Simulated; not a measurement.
**Nudged elastic band run: F₂GeH₂**

Input file:

```yaml
crystal:
  periodic: [false, false, false]
  atoms:
    - { symbol: Ge, position_ang: [0.203016, -0.056665, 0.240097] }
    - { symbol: H, position_ang: [0.21071, 0.063896, 1.767697] }
    - { symbol: F, position_ang: [1.851161, -0.012953, -0.305497] }
    - { symbol: F, position_ang: [-0.533442, 1.378168, -0.404122] }
    - { symbol: H, position_ang: [-0.476745, -1.266347, -0.410274] }
basis:
  gaussian: { orbitals: def2-SVP }
hamiltonian:
  xc: b3lyp
neb:
  order_check: false
  images: 7
  f_tol: 0.05
  max_iterations: 60
  max_displacement: 0.5
  optimiser: fire
  final_atoms:
    - { symbol: Ge, position_ang: [-0.62305126, -0.64374702, 0.63208794] }
    - { symbol: H, position_ang: [1.12420062, 0.79964224, 0.35078205] }
    - { symbol: F, position_ang: [1.59741541, 0.00583696, 0.62468287] }
    - { symbol: F, position_ang: [-0.43262577, 1.13134014, 0.15017173] }
    - { symbol: H, position_ang: [-0.411239, -1.18697333, -0.86982359] }
  initial_path:
    images:
      - { positions_ang: [[0.203016, -0.056665, 0.240097], [0.21071, 0.063896, 1.767697], [1.851161, -0.012953, -0.305497], [-0.533442, 1.378168, -0.404122], [-0.476745, -1.266347, -0.410274]] }
      - { positions_ang: [[0.15217455, -0.04252695, 0.18020002], [0.39980875, 0.04816277, 1.69045242], [1.84137865, -0.00970071, -0.10403171], [-0.59822094, 1.37623403, -0.44271044], [-0.54044101, -1.26607015, -0.43600929]] }
      - { positions_ang: [[0.10133309, -0.0283889, 0.12030305], [0.5889075, 0.03242954, 1.61320784], [1.8315963, -0.00644842, 0.09743358], [-0.66299988, 1.37430007, -0.48129888], [-0.60413702, -1.26579329, -0.46174459]] }
      - { positions_ang: [[0.05049164, -0.01425084, 0.06040607], [0.77800626, 0.0166963, 1.53596325], [1.82181395, -0.00319612, 0.29889887], [-0.72777881, 1.3723661, -0.51988731], [-0.66783303, -1.26551644, -0.48747988]] }
      - { positions_ang: [[-0.00034982, -0.00011279, 0.00050909], [0.96710501, 0.00096307, 1.45871867], [1.8120316, 5.617e-05, 0.50036416], [-0.79255775, 1.37043213, -0.55847575], [-0.73152904, -1.26523958, -0.51321517]] }
      - { positions_ang: [[-0.15602518, -0.16102135, 0.1584038], [1.00637891, 0.20063287, 1.18173452], [1.75837755, 0.00150137, 0.53144384], [-0.70257475, 1.31065913, -0.38131388], [-0.65145653, -1.24567302, -0.60236728]] }
      - { positions_ang: [[-0.31170054, -0.3219299, 0.31629852], [1.04565281, 0.40030266, 0.90475036], [1.7047235, 0.00294657, 0.56252352], [-0.61259176, 1.25088614, -0.20415201], [-0.57138402, -1.22610645, -0.69151938]] }
      - { positions_ang: [[-0.4673759, -0.48283846, 0.47419323], [1.08492672, 0.59997245, 0.6277662], [1.65106946, 0.00439176, 0.5936032], [-0.52260876, 1.19111314, -0.02699014], [-0.49131151, -1.20653989, -0.78067149]] }
      - { positions_ang: [[-0.62305126, -0.64374702, 0.63208794], [1.12420062, 0.79964224, 0.35078205], [1.59741541, 0.00583696, 0.62468287], [-0.43262577, 1.13134014, 0.15017173], [-0.411239, -1.18697333, -0.86982359]] }
```

Run as:

```bash
$ dft run input.yaml --threads 1 --pin off --max-ram 2048MiB --backend cpu --events-out ev --progress --plain --runs-dir out
```

Output, in part (warnings, iteration lines, the closing report on the highest movable image, with atoms numbered from 0):

```
NEB end point (image 0): max|allowed force component| = 2.321e-2 eV/Å (the criterion of neb.relax_end_points is 1.000e-2)
NEB end point (image 8): max|allowed force component| = 1.711e-2 eV/Å (the criterion of neb.relax_end_points is 1.000e-2)
NEB iter   1: max|band force component| = 8.723e0 eV/Å  barrier→ = 4.1534 eV  barrier← = 2.8809 eV  Δτ_max = 0.1514 Å  (218 SCF iters)
NEB iter   2: max|band force component| = 3.584e0 eV/Å  barrier→ = 3.1717 eV  barrier← = 1.8992 eV  Δτ_max = 0.0594 Å  (199 SCF iters)
NEB iter   3: max|band force component| = 2.848e0 eV/Å  barrier→ = 2.8167 eV  barrier← = 1.5442 eV  Δτ_max = 0.0936 Å  (197 SCF iters)
NEB iter   4: max|band force component| = 6.762e0 eV/Å  barrier→ = 2.5678 eV  barrier← = 1.2953 eV  Δτ_max = 0.0318 Å  (198 SCF iters)
NEB iter   5: max|band force component| = 2.572e0 eV/Å  barrier→ = 2.5538 eV  barrier← = 1.2813 eV  Δτ_max = 0.0420 Å  (171 SCF iters)
NEB iter   6: max|band force component| = 1.653e0 eV/Å  barrier→ = 2.5243 eV  barrier← = 1.2518 eV  Δτ_max = 0.0061 Å  (182 SCF iters)
NEB iter   7: max|band force component| = 1.414e0 eV/Å  barrier→ = 2.5105 eV  barrier← = 1.2380 eV  Δτ_max = 0.0115 Å  (160 SCF iters)
NEB iter   8: max|band force component| = 1.224e0 eV/Å  barrier→ = 2.4828 eV  barrier← = 1.2103 eV  Δτ_max = 0.0169 Å  (183 SCF iters)
NEB iter   9: max|band force component| = 1.179e0 eV/Å  barrier→ = 2.4415 eV  barrier← = 1.1690 eV  Δτ_max = 0.0219 Å  (181 SCF iters)
NEB iter  10: max|band force component| = 1.173e0 eV/Å  barrier→ = 2.3879 eV  barrier← = 1.1154 eV  Δτ_max = 0.0262 Å  (185 SCF iters)
NEB iter  11: max|band force component| = 9.790e-1 eV/Å  barrier→ = 2.3492 eV  barrier← = 1.0767 eV  Δτ_max = 0.0300 Å  (191 SCF iters)
NEB iter  12: max|band force component| = 8.128e-1 eV/Å  barrier→ = 2.3604 eV  barrier← = 1.0878 eV  Δτ_max = 0.0369 Å  (189 SCF iters)
NEB iter  13: max|band force component| = 9.180e-1 eV/Å  barrier→ = 2.3889 eV  barrier← = 1.1163 eV  Δτ_max = 0.0439 Å  (190 SCF iters)
NEB iter  14: max|band force component| = 9.209e-1 eV/Å  barrier→ = 2.4346 eV  barrier← = 1.1620 eV  Δτ_max = 0.0509 Å  (189 SCF iters)
NEB iter  15: max|band force component| = 6.984e-1 eV/Å  barrier→ = 2.4921 eV  barrier← = 1.2196 eV  Δτ_max = 0.0048 Å  (184 SCF iters)
NEB iter  16: max|band force component| = 6.265e-1 eV/Å  barrier→ = 2.4945 eV  barrier← = 1.2219 eV  Δτ_max = 0.0090 Å  (158 SCF iters)
NEB iter  17: max|band force component| = 5.016e-1 eV/Å  barrier→ = 2.4997 eV  barrier← = 1.2272 eV  Δτ_max = 0.0124 Å  (187 SCF iters)
NEB iter  18: max|band force component| = 9.016e-1 eV/Å  barrier→ = 2.5084 eV  barrier← = 1.2359 eV  CI = image 4  Δτ_max = 0.0171 Å  (189 SCF iters)
NEB iter  19: max|band force component| = 7.470e-1 eV/Å  barrier→ = 2.5313 eV  barrier← = 1.2587 eV  CI = image 4  Δτ_max = 0.0232 Å  (191 SCF iters)
NEB iter  20: max|band force component| = 4.996e-1 eV/Å  barrier→ = 2.5586 eV  barrier← = 1.2861 eV  CI = image 4  Δτ_max = 0.0273 Å  (193 SCF iters)
NEB iter  21: max|band force component| = 4.508e-1 eV/Å  barrier→ = 2.5776 eV  barrier← = 1.3050 eV  CI = image 4  Δτ_max = 0.0032 Å  (191 SCF iters)
NEB iter  22: max|band force component| = 4.172e-1 eV/Å  barrier→ = 2.5778 eV  barrier← = 1.3053 eV  CI = image 4  Δτ_max = 0.0062 Å  (153 SCF iters)
NEB iter  23: max|band force component| = 3.730e-1 eV/Å  barrier→ = 2.5781 eV  barrier← = 1.3056 eV  CI = image 4  Δτ_max = 0.0093 Å  (162 SCF iters)
NEB iter  24: max|band force component| = 4.021e-1 eV/Å  barrier→ = 2.5781 eV  barrier← = 1.3055 eV  CI = image 4  Δτ_max = 0.0123 Å  (181 SCF iters)
NEB iter  25: max|band force component| = 4.053e-1 eV/Å  barrier→ = 2.5774 eV  barrier← = 1.3048 eV  CI = image 4  Δτ_max = 0.0151 Å  (182 SCF iters)
NEB iter  26: max|band force component| = 3.796e-1 eV/Å  barrier→ = 2.5760 eV  barrier← = 1.3035 eV  CI = image 4  Δτ_max = 0.0178 Å  (186 SCF iters)
NEB iter  27: max|band force component| = 3.701e-1 eV/Å  barrier→ = 2.5744 eV  barrier← = 1.3019 eV  CI = image 4  Δτ_max = 0.0025 Å  (187 SCF iters)
NEB iter  28: max|band force component| = 3.397e-1 eV/Å  barrier→ = 2.5745 eV  barrier← = 1.3020 eV  CI = image 4  Δτ_max = 0.0050 Å  (143 SCF iters)
NEB iter  29: max|band force component| = 2.999e-1 eV/Å  barrier→ = 2.5746 eV  barrier← = 1.3021 eV  CI = image 4  Δτ_max = 0.0073 Å  (154 SCF iters)
NEB iter  30: max|band force component| = 2.799e-1 eV/Å  barrier→ = 2.5746 eV  barrier← = 1.3021 eV  CI = image 4  Δτ_max = 0.0096 Å  (164 SCF iters)
NEB iter  31: max|band force component| = 2.899e-1 eV/Å  barrier→ = 2.5745 eV  barrier← = 1.3019 eV  CI = image 4  Δτ_max = 0.0119 Å  (171 SCF iters)
NEB iter  32: max|band force component| = 3.073e-1 eV/Å  barrier→ = 2.5741 eV  barrier← = 1.3016 eV  CI = image 4  Δτ_max = 0.0140 Å  (172 SCF iters)
NEB iter  33: max|band force component| = 2.988e-1 eV/Å  barrier→ = 2.5736 eV  barrier← = 1.3011 eV  CI = image 4  Δτ_max = 0.0177 Å  (173 SCF iters)
NEB iter  34: max|band force component| = 2.530e-1 eV/Å  barrier→ = 2.5732 eV  barrier← = 1.3007 eV  CI = image 4  Δτ_max = 0.0220 Å  (177 SCF iters)
NEB iter  35: max|band force component| = 2.030e-1 eV/Å  barrier→ = 2.5729 eV  barrier← = 1.3004 eV  CI = image 4  Δτ_max = 0.0267 Å  (177 SCF iters)
NEB iter  36: max|band force component| = 1.901e-1 eV/Å  barrier→ = 2.5730 eV  barrier← = 1.3004 eV  CI = image 4  Δτ_max = 0.0314 Å  (185 SCF iters)
NEB iter  37: max|band force component| = 1.521e-1 eV/Å  barrier→ = 2.5730 eV  barrier← = 1.3004 eV  CI = image 4  Δτ_max = 0.0024 Å  (186 SCF iters)
NEB iter  38: max|band force component| = 1.215e-1 eV/Å  barrier→ = 2.5729 eV  barrier← = 1.3004 eV  CI = image 4  Δτ_max = 0.0038 Å  (142 SCF iters)
NEB iter  39: max|band force component| = 1.287e-1 eV/Å  barrier→ = 2.5729 eV  barrier← = 1.3003 eV  CI = image 4  Δτ_max = 0.0054 Å  (146 SCF iters)
NEB iter  40: max|band force component| = 1.291e-1 eV/Å  barrier→ = 2.5729 eV  barrier← = 1.3003 eV  CI = image 4  Δτ_max = 0.0071 Å  (148 SCF iters)
NEB iter  41: max|band force component| = 1.373e-1 eV/Å  barrier→ = 2.5729 eV  barrier← = 1.3003 eV  CI = image 4  Δτ_max = 0.0089 Å  (152 SCF iters)
NEB iter  42: max|band force component| = 1.099e-1 eV/Å  barrier→ = 2.5729 eV  barrier← = 1.3004 eV  CI = image 4  Δτ_max = 0.0015 Å  (155 SCF iters)
NEB iter  43: max|band force component| = 1.102e-1 eV/Å  barrier→ = 2.5729 eV  barrier← = 1.3004 eV  CI = image 4  Δτ_max = 0.0031 Å  (129 SCF iters)
NEB iter  44: max|band force component| = 1.066e-1 eV/Å  barrier→ = 2.5729 eV  barrier← = 1.3003 eV  CI = image 4  Δτ_max = 0.0046 Å  (136 SCF iters)
NEB iter  45: max|band force component| = 9.746e-2 eV/Å  barrier→ = 2.5729 eV  barrier← = 1.3003 eV  CI = image 4  Δτ_max = 0.0059 Å  (142 SCF iters)
NEB iter  46: max|band force component| = 8.800e-2 eV/Å  barrier→ = 2.5729 eV  barrier← = 1.3003 eV  CI = image 4  Δτ_max = 0.0070 Å  (148 SCF iters)
NEB iter  47: max|band force component| = 8.137e-2 eV/Å  barrier→ = 2.5729 eV  barrier← = 1.3003 eV  CI = image 4  Δτ_max = 0.0080 Å  (149 SCF iters)
NEB iter  48: max|band force component| = 7.337e-2 eV/Å  barrier→ = 2.5729 eV  barrier← = 1.3003 eV  CI = image 4  Δτ_max = 0.0099 Å  (149 SCF iters)
NEB iter  49: max|band force component| = 6.215e-2 eV/Å  barrier→ = 2.5729 eV  barrier← = 1.3003 eV  CI = image 4  Δτ_max = 0.0119 Å  (150 SCF iters)
NEB iter  50: max|band force component| = 5.540e-2 eV/Å  barrier→ = 2.5728 eV  barrier← = 1.3003 eV  CI = image 4  Δτ_max = 0.0012 Å  (151 SCF iters)
NEB iter  51: max|band force component| = 5.225e-2 eV/Å  barrier→ = 2.5728 eV  barrier← = 1.3003 eV  CI = image 4  Δτ_max = 0.0022 Å  (132 SCF iters)
NEB iter  52: max|band force component| = 5.196e-2 eV/Å  barrier→ = 2.5729 eV  barrier← = 1.3003 eV  CI = image 4  Δτ_max = 0.0032 Å  (138 SCF iters)
NEB iter  53: max|band force component| = 5.201e-2 eV/Å  barrier→ = 2.5729 eV  barrier← = 1.3003 eV  CI = image 4  Δτ_max = 0.0044 Å  (143 SCF iters)
NEB iter  54: max|band force component| = 4.612e-2 eV/Å  barrier→ = 2.5729 eV  barrier← = 1.3003 eV  CI = image 4  Δτ_max = 0.0000 Å  (318 SCF iters)
Total energy: -61973.45188868 eV, -2277.4823497946 hartree
Atom 0 at    -0.240764    -0.074001     0.342111 Å, force     0.022976     0.000996    -0.004401 eV/Å
Atom 1 at     0.984520     0.082864     1.411714 Å, force    -0.005965     0.001197     0.008620 eV/Å
Atom 2 at     1.765977    -0.013577     0.370414 Å, force    -0.013280    -0.001939    -0.006419 eV/Å
Atom 3 at    -0.667956     1.340618    -0.590624 Å, force    -0.001919     0.000247     0.001194 eV/Å
Atom 4 at    -0.587076    -1.229805    -0.645714 Å, force    -0.001813    -0.000502     0.001006 eV/Å
Dipole moment:    -0.242941    -0.335007     0.291601 e Å
```

The forces met the threshold. Another band between the same ends (7 images) ends at a top of the same energy, where a vibrational analysis finds 1 clearly imaginary mode. The orbitals stay closed-shell, which can raise the energy where a bond breaks towards radicals; this wasn't checked here.

Final band (atoms are numbered from 1 in the order of the input):

```
image  path coordinate (Å)  energy (kJ/mol)  Ge1–H2 (Å)  Ge1–F3 (Å)  H2–F3 (Å)
    0                 0.00              0.0        1.53        1.74       2.64
    1                 0.32             17.6        1.52        1.74       2.36
    2                 0.64             80.3        1.52        1.76       2.00
    3                 0.96            185.2        1.54        1.86       1.64
    4                 1.28            248.2        1.63        2.01       1.31
    5                 1.89            161.0        2.28        2.36       0.94
    6                 2.50            149.6        2.71        2.41       0.93
    7                 3.11            138.4        2.63        2.42       0.93
    8                 3.72            122.8        2.28        2.31       0.96
```

Time of the run: 11 min on 1 thread of Arm Neoverse V1, on a shared host, peak memory 0.14 GiB.
